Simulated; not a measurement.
[closo-1-(Et)B7H6]2- (C2H11B7²⁻): single points at one geometry.

```yaml
crystal:
  periodic: [false, false, false]
  atoms:
    - {symbol: B, position_ang: [-0.081337, -1.787147, 0.704155]}
    - {symbol: B, position_ang: [-0.237580, -0.380526, 1.586925]}
    - {symbol: B, position_ang: [-0.068464, -0.212416, -0.232031]}
    - {symbol: B, position_ang: [1.756371, -0.026572, -0.197951]}
    - {symbol: B, position_ang: [0.901165, 0.706693, 1.031877]}
    - {symbol: B, position_ang: [1.460149, -1.012407, 1.315587]}
    - {symbol: B, position_ang: [1.149044, -1.567641, -0.401623]}
    - {symbol: C, position_ang: [-1.143368, 0.369863, -1.305002]}
    - {symbol: C, position_ang: [-1.603157, 1.802407, -0.993794]}
    - {symbol: H, position_ang: [-0.764991, -2.803667, 0.835064]}
    - {symbol: H, position_ang: [-1.051078, -0.175917, 2.489192]}
    - {symbol: H, position_ang: [-2.035776, -0.298603, -1.342314]}
    - {symbol: H, position_ang: [-0.704086, 0.342665, -2.330225]}
    - {symbol: H, position_ang: [-2.342363, 2.211443, -1.727435]}
    - {symbol: H, position_ang: [-2.059539, 1.846467, 0.017404]}
    - {symbol: H, position_ang: [-0.729359, 2.487074, -0.966306]}
    - {symbol: H, position_ang: [2.670419, 0.482055, -0.848667]}
    - {symbol: H, position_ang: [1.072158, 1.851598, 1.452052]}
    - {symbol: H, position_ang: [2.274375, -1.439776, 2.140070]}
    - {symbol: H, position_ang: [1.537418, -2.395594, -1.226979]}
basis:
  gaussian: {orbitals: STO-3G}
total_charge: -2
hamiltonian: {xc: hf}
scf: {omitted_lower_state_checks: [starts]}
output: {orbitals: {seedname: orbitals}}
```

The file start.molden holds the orbitals of an earlier run on this structure, at another level or in another basis.

```sh
$ dft run in.yaml --threads 4 --pin off --events-out ev --progress --plain --max-ram 4787MiB
```

Output, abridged:

```
Functional definition: HF
773 factors; integrals over basis functions are off by at most 9.6e-5 eV
mean field evaluation 1: about -6838.9820 eV, gradient 3.5e1 eV
mean field evaluation 2: about -6839.3033 eV, gradient 3.4e1 eV
mean field evaluation 4: about -6844.6245 eV, gradient 2.9e0 eV
mean field evaluation 8: about -6844.6585 eV, gradient 3.8e-2 eV
mean field -6844.65851214 eV, -251.5365608448 hartree, gradient 5.4e-5 eV, S^2 0.000000; 0 other end points of the search recorded, 0 dependent functions left out
reference -6844.65851214 eV, -251.5365608448 hartree; 30, 30 occupied and 26, 26 virtual orbitals, 773 factors
Total energy: -6844.65851214 eV, -251.5365608448 hartree
Checks for a lower state left out: starts
```

Run time 0.3 s (4 threads of Arm Neoverse V2 on a shared host).

The first input with `gaussian: {orbitals: def2-TZVPD, initial_orbitals: start.molden}`, `hamiltonian: {xc: {name: B3LYP}, dispersion: d4}` (abridged; 14 s):

```
Functional definition: B3LYP
mean field -6990.53399229 eV, -256.8973858625 hartree, gradient 5.2e-5 eV, S^2 0.000000
Total energy: -6991.65166529 eV, -256.9384595876 hartree
Checks for a lower state left out: starts
```

Geometry: PBE-D4/def2-SVPD.

B3LYP takes the VWN-RPA correlation. A multiply charged anion in the gas phase is held together partly by the finite basis. At HF/STO-3G, B3LYP-D4/def2-TZVPD the highest occupied level of the charge -2 singlet lies above zero (up to 3.73 eV). In Hartree–Fock with STO-3G the lack of diffuse functions raises the level. The electron is either unbound and held by the finite basis, or the level is raised by self-interaction error.
